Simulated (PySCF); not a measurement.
Computed shifts of a molecule C3H6BN3, PySCF with PBE/pcSseg-1, GIAO, gas phase, one fixed geometry with no averaging over nuclei, in ppm (number of nuclei): ¹³C: 150.8 (1), 89.7 (1), 84.9 (1). ¹⁵N: 447.1 (1), 58.5 (1), 56.2 (1). ¹H: 8.39 (1), 3.13 (1), 1.97 (1), 1.90 (1), 1.66 (1), 1.59 (1). References: ¹³C against TMS (σ = 182.0 ppm); ¹⁵N against NH3 (σ = 267.0 ppm); ¹¹B against BF3 (σ = 83.9 ppm); ¹H against TMS (σ = 31.49 ppm), references at their B3LYP-D3(BJ)/def2-TZVP geometries, non-relativistic. Coordinates come from a B3LYP-D3(BJ)/def2-SVP optimisation. Other conformers were not sampled.

Q: Which structure fits?
A. N#C/C=C/B(N)N
B. CB(N)/N=C\C#N
C. CC1=NB(N)N=C1
D. C#C/C=N/B(N)N

A: D, C#C/C=N/B(N)N
